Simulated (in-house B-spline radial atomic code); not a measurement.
The einsteinium ion Es³⁺ is squeezed into an impenetrable sphere of radius R (the orbitals vanish at R). Method: Dirac-Kohn-Sham LDA VWN5, spherical fractional occupations, Fermi nucleus of rms radius 5.85048 fm. Calculated with a radial B-spline atomic code at the basis-set limit.

Energies in eV above the free ion in [Rn] 5f10:

```csv
R (bohr),highest level (eV),[Rn] 5f10,[Xe] 4f14 5d9 5f10 6s2 6p6 6f1,[Xe] 4f14 5d10 5f10 6s2 6p5 6d1
7.04,-33,0.0001442,157.6,30.74
5.99,-33,0.002943,158.7,30.77
4.78,-32.9,0.09607,162.4,31.18
4.45,-32.8,0.2471,164.5,31.6
3.48,-31,3.838,178.7,37.48
3.24,-29.7,7.518,187.2,42.46
2.6,-21.1,45.58,247.6,87.59
2.02,4.81,248.6,502.7,308.3
1.6,97.9,947.5,1303,1038
1.54,124,1163,1542,1259
```

Task: Does [Xe] 4f14 5d9 5f10 6s2 6p6 6f1 fall below [Rn] 5f10 under compression?

Result: No, it stays above over the whole range.

Task: Does [Xe] 4f14 5d10 5f10 6s2 6p5 6d1 fall below [Rn] 5f10 under compression?

Result: No, it stays above over the whole range.

The highest level is first positive in the row R = 2.02 bohr, pushed up by confinement above the zero of the free ion's potential. Each configuration is held fixed and needn't be the lowest in the sphere.

Time and hardware: 31 timed runs behind this took 0.7 to 1.6 s of wall time each (median 0.87 s), on one thread (processor not recorded).
